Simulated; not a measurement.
Results of a calculation; reference values are marked as such.
Removal energies from the meitnerium ion Mt8+, [Rn] 5f14 6d1, by Delta-SCF beside the eigenvalue of the level emptied. Code: a radial shooting solver on a logarithmic mesh with Libxc functionals. Model: scalar-relativistic Kohn-Sham, LDA (Slater exchange, Perdew-Wang correlation), spin-polarised, spherical densities, finite nucleus; Fermi nuclear charge, rms radius of each element as measured or else 0.836 A^(1/3) + 0.57 fm. Open shells are filled with parallel spins first.

removed from,final configuration,Delta-SCF (eV),-eigenvalue (eV)
6d,[Rn] 5f14,108.76,101.63
6p,[Hg] 5f14 6p5 6d1,162.61,153.94
5f,[Rn] 5f13 6d1,169.51,157.38
6s,[Xe] 4f14 5d10 5f14 6s1 6p6 6d1,228.55,218.49

Time and hardware: 5 timed runs behind this took 0.34 to 0.37 s of wall time each (median 0.35 s), on one thread (processor not recorded).
